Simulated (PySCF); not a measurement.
# A survey of 29Si NMR shifts

- σ from GIAO-PBE0/pcSseg-1
- coordinates at the GFN2-xTB level
- run in PySCF 2.14
- single conformer, non-relativistic, fast rotation and ring inversion assumed for equivalent nuclei, no solvent model

Shieldings were converted by a linear fit to measured shifts: 29Si (scatter 8.9 ppm rms, 25.8 ppm with the 6 outliers that the fit left out vs TMS, solution or neat liquid). A few per cent of atoms miss by over 2 rms, more outside the fitted compound classes.

Q: Give the 29Si shifts of `N[SiH2]Oc1ccccc1`, `C=CCO[SiH2]/C=C\C#N`, `O[C@@H]1C[C@@H](CF)[SiH2][C@@H]1CF`.

A: 
```
                          compound                                       environment  δ (ppm)
                  N[SiH2]Oc1ccccc1                       silicon bonded to N, O, 2 H    -34.6
               C=CCO[SiH2]/C=C\C#N                       silicon bonded to C, O, 2 H    -40.2
O[C@@H]1C[C@@H](CF)[SiH2][C@@H]1CF  silicon bonded to 2 C, 2 H, in a 5-membered ring    -32.0
```

Q: Order these by 29Si shift, lowest first.
A. N#C[C@@H]1C[C@H](C=O)C[SiH2]1
B. [SiH3]n1cc(Cl)nn1
C. CCC(=O)C[SiH3]

A: C (-61.1 ppm, silicon bonded to C, 3 H), B (-46.2 ppm, silicon bonded to N, 3 H), A (-27.1 ppm, silicon bonded to 2 C, 2 H, in a 5-membered ring).

Timing: 6 timed runs behind this (PBE0/pcSseg-1 NMR shielding; inputs of 11 to 22 atoms) took 16 s to 2.8 min of wall time each (median 57 s), on one thread of various Arm Neoverse and Intel Xeon processors (where recorded). Some hosts were shared with other jobs.
